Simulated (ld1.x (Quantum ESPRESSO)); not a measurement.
**Pseudopotential generation for Pa: ultrasoft, PBE, fully relativistic.**

| Item | Value |
| --- | --- |
| Element | Pa |
| Generator | ld1.x (Quantum ESPRESSO) 7.5 |
| Type | ultrasoft |
| Functional | PBE |
| Relativity | fully relativistic |
| Frozen core | [Xe] 4f14 5d10 |
| Valence charge | 13 |
| Reference configuration | 5f2 6s2 6p6 6d1 7s1.5 7p0.5 |
| Partial waves | 6s (bound): rcut 2.10, rcutus 2.40 bohr; 7s (bound): rcut 2.10, rcutus 2.40 bohr; 6p (bound): rcut 2.40, rcutus 2.75 bohr; 7p (bound): rcut 2.40, rcutus 2.75 bohr; 6d (bound): rcut 2.70, rcutus 3.10 bohr; 6d channel at 1.8 Ry: rcut 2.70, rcutus 3.10 bohr; 5f (bound): rcut 1.45, rcutus 1.90 bohr; 5f channel at 1 Ry: rcut 1.45, rcutus 1.90 bohr |
| Local potential | all-electron potential smoothed inside 2.90 bohr (lloc = -1) |
| Core correction | Bessel-smoothed model core inside 0.90 bohr |
| Augmentation charge | PSQ, radius 1.50 bohr |

Open shells are filled in proportion to 2j + 1 (rel_dist='average').

All-electron outer shells of the reference configuration (PBE, scalar-relativistic, ld1.x):

```
shell  level (eV)  outermost node (bohr)  outermost maximum (bohr)
   5p     -197.60                   0.41                      0.71
   5d      -93.79                   0.43                      0.82
   6s      -46.37                   0.80                      1.39
   6p      -23.09                   0.91                      1.65
   7s       -4.59                   1.79                      3.54
   5f       -3.02                   0.45                      1.11
   6d       -2.90                   1.10                      2.43
   7p       -1.49                   2.26                      4.96
```

Calculated quality:

| Item | Value |
| --- | --- |
| Largest excitation error | -72 meV (all-electron minus pseudo) for 5f2 6s1 6p6 6d1 7s2 7p0, out of 7 test configurations |
| Lowest eigenvalue of the overlap operator | -3.52 (p1/2 channel); it is negative, so in a basis up to 400 Ry S is not positive definite and the file is unfit for use |
| Density cutoff estimated by the generator | 256 Ry |

The ghost test of this file was not conclusive. Its overlap operator is not positive definite in a basis up to 400 Ry (lowest eigenvalue s -0.02, p1/2 -3.52, p3/2 -0.15, d3/2 -0.15, d5/2 -0.05), so the file is unfit for use: the generalised eigenproblem breaks down once the basis is large enough, and its test numbers describe a broken file.

Generation and tests took about 7.4 s on one core of a shared server CPU.
